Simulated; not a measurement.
`CN(P)C=S` + `[OH][AlH2]` → `[AlH2][O]C=S` + `CNP`  (substitution at a C–N bond)

Program: an electronic-structure code. Geometries: PBE0-D4/def2-TZVP. ΔE: electronic, gas phase. CCSD(T)/CBS is the MP2 limit (def2-TZVPP, def2-QZVPP) plus CCSD(T) − MP2 in def2-TZVPP, frozen cores. This one scheme is used for every species. DFT in def2-TZVPP. B3LYP here is the variant with VWN-RPA as its local correlation; programs differ in this. Each species was taken in one conformer, which may not be the lowest.

(1) Is it downhill or uphill in electronic energy at CCSD(T)/CBS, and by how much? (Estimate.)

(2) What do these levels give: PBE-D4, B3LYP-D4, r2SCANh-D4, BHLYP-D4, CAM-B3LYP-D4, ωB97M-V, BLYP, r2SCANh, CCSD/def2-TZVPP, MP2/def2-QZVPP, MP2/CBS(def2), CCSD/CBS(def2)? (Best estimate.)

Largest T1 diagnostic among the species: 0.018.

Results:

(1) The program gave: Uphill: ΔE = +77.0 kJ/mol.

(2) The program gave: PBE-D4 75.6, B3LYP-D4 71.7, r2SCANh-D4 75.0, BHLYP-D4 68.8, CAM-B3LYP-D4 70.0, ωB97M-V 71.4, BLYP 61.7, r2SCANh 73.4, CCSD/def2-TZVPP 71.3, MP2/def2-QZVPP 86.8, MP2/CBS(def2) 87.7, CCSD/CBS(def2) 72.9 kJ/mol.

In def2-TZVPP, CCSD(T) changes the Hartree–Fock value by +23.3 kJ/mol (the triples alone add +4.1 kJ/mol) and MP2 changes it by +34.0 kJ/mol. At CCSD(T), def2-SVP lies −6.0 kJ/mol from the extrapolated value and def2-TZVPP −1.6 kJ/mol. The D4 term adds +8.8 kJ/mol with B3LYP and +4.8 kJ/mol with PBE0; it sums over pairs of atoms, weighted by their polarisabilities, and B3LYP, whose exchange is more repulsive, gets the larger term.

Wall-clock times of runs on species here (5 to 11 atoms): CCSD(T)/def2-SVP single point (4 runs), 0.51 to 1.8 s each; CAM-B3LYP-D4/def2-TZVPP single point (4 runs), 1 to 1.6 s each; MP2/def2-QZVPP single point (3 runs), 5.5 to 11 s each; PBE0-D4/def2-TZVP vibrational analysis (4 runs), 22 to 61 s each. They ran on 2 to 4 threads of AMD EPYC 9R45 or Intel Xeon Platinum 8488C (where recorded). Some hosts were shared, and the program was a development build.
